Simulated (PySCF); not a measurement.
Species: C6H10OS.
Z-matrix (Å and degrees, PBE0-D3(BJ)/def2-SVP geometry), rows numbered from 1:
```
C 
C   1  1.4909
C   2  1.3391  1  125.84
C   3  1.4968  2  127.55  1   177.34
C   4  1.5243  3  114.63  2     6.74
C   5  1.5160  4  112.23  3   -41.64
S   2  1.8165  1  110.94  3  -179.81
O   7  1.5053  2  106.44  1   -44.09
H   1  1.0994  2  110.91  3    -3.96
H   1  1.1031  2  111.25  3   117.14
H   1  1.1009  2  109.39  3  -125.16
H   3  1.0976  2  116.68  1    -0.69
H   4  1.1033  3  109.33  2   130.78
H   4  1.1064  3  107.78  2  -115.85
H   5  1.1047  4  109.86  3    79.58
H   5  1.1014  4  109.90  3  -164.06
H   6  1.1019  5  113.88  4   -47.97
H   6  1.0998  5  112.98  4  -172.75
```

Level: B3LYP/def2-SVPD in PySCF, non-relativistic, on one gas-phase PBE0-D3(BJ)/def2-SVP geometry that isn't relaxed in the solvent. The solvent is an IEF-PCM continuum (van der Waals radii × 1.2), and excitations are vertical TDDFT with non-equilibrium linear response and a frozen core. The model holds no explicit solvent molecules, cavitation or dispersion.

```tsv
run	E − E(gas) (kJ/mol)	HOMO (eV)	HOMO–LUMO gap (eV)	dipole (D)	lowest singlet (eV)	static polarisability (au)
gas	0.00	-6.27	5.65	4.60	4.67	95.6
P	-32.07	-6.44	5.94	6.26	4.97	127.5
Q	-37.13	-6.47	5.98	6.55	5.02	134.0
```

Q: The runs were made in acetonitrile and dichloromethane. Which run belongs to which solvent?

A: P = dichloromethane, Q = acetonitrile. The dielectric constants are 8.93 (dichloromethane), 35.69 (acetonitrile), and the energy falls further as ε rises. The optical constants n² used for the excitations are 2.03, 1.81 in the same order. In this model the ground state sees the solvent through ε alone.

Q: How constant is the ratio of the lowering to (ε − 1)/(2ε + 1)?

A: 
```
        solvent  (ε − 1)/(2ε + 1)  E − E(gas) (kJ/mol)  ratio (kJ/mol)  polarisation term (kJ/mol)
dichloromethane             0.420               -32.07           -76.3                      -39.38
   acetonitrile             0.479               -37.13           -77.5                      -47.12
```

The ratio changes by +1.6 % in size from dichloromethane to acetonitrile. The polarisation term is half the interaction of the solute with the induced surface charges.

On one thread, AMD EPYC 9R14 (x86_64), shared host, this took 33 s wall and 1.1 GiB of memory at its peak. This is the whole response run at B3LYP/def2-SVPD in acetonitrile, SCF included.
